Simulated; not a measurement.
Species: Mo4+. Configuration: [Kr] 4d1 5p1 (not the ground configuration).

All-electron calculation, Dirac Kohn-Sham, OLYP, spin-unpolarised, spherical densities, finite nucleus; open shells fill j = l - 1/2 first; Fermi nuclear charge, rms radius 4.4091 fm. Program: a radial shooting solver on a logarithmic mesh with Libxc functionals.

Energy parts (eV):
total: -110121.934
kinetic: 114195.436
electron-nucleus: -263995.179
Hartree: 43042.369
exchange-correlation: -3364.560

Orbitals (lengths in bohr, moments of r in powers of bohr):
orbital  occ.  eigenvalue (eV)      <r>      <r^4>     <r^2>  small-component weight
1s1/2       2        -19866.05  0.03517  7.213e-06  0.001669                2.35e-02
2s1/2       2        -2856.695   0.1534   0.001333   0.02779                4.81e-03
2p1/2       2        -2632.892   0.1307  0.0008855   0.02098                4.82e-03
2p3/2       4        -2526.375   0.1353  0.0009913   0.02235                4.66e-03
3s1/2       2        -532.8866   0.4282    0.06839    0.2101                1.29e-03
3p1/2       2        -447.7230   0.4226    0.07075    0.2081                1.23e-03
3p3/2       4        -430.1196   0.4331    0.07771    0.2183                1.19e-03
3d3/2       4        -279.8074   0.4118    0.08050    0.2039                1.08e-03
3d5/2       6        -276.4592   0.4152    0.08299    0.2072                1.07e-03
4s1/2       2        -117.2431    1.078      2.533     1.310                3.05e-04
4p1/2       2         -92.1603    1.159      3.538     1.526                2.65e-04
4p3/2       4         -89.4098    1.184      3.841     1.591                2.56e-04
4d3/2       1         -51.0747    1.454      9.891     2.449                1.73e-04
4d5/2       0         -50.7177    1.463      10.13     2.479                1.71e-04
5p1/2       1         -31.7907    2.781      106.5     8.652                6.45e-05
5p3/2       0         -31.2617    2.827      113.6     8.942                6.28e-05

The highest occupied level is 5p1/2 at -31.791 eV. The configuration is held as typed, so some empty levels lie below it. Summed over all electrons, <r^2> = 27.10 bohr^2, which gives a Langevin (diamagnetic) susceptibility term of -21.5 x 10^-6 cm^3/mol. The electron density at the nucleus is 9.083e+04 e/bohr^3.

Run time: the calculation behind this took 0.18 s of wall time on one thread (processor not recorded).
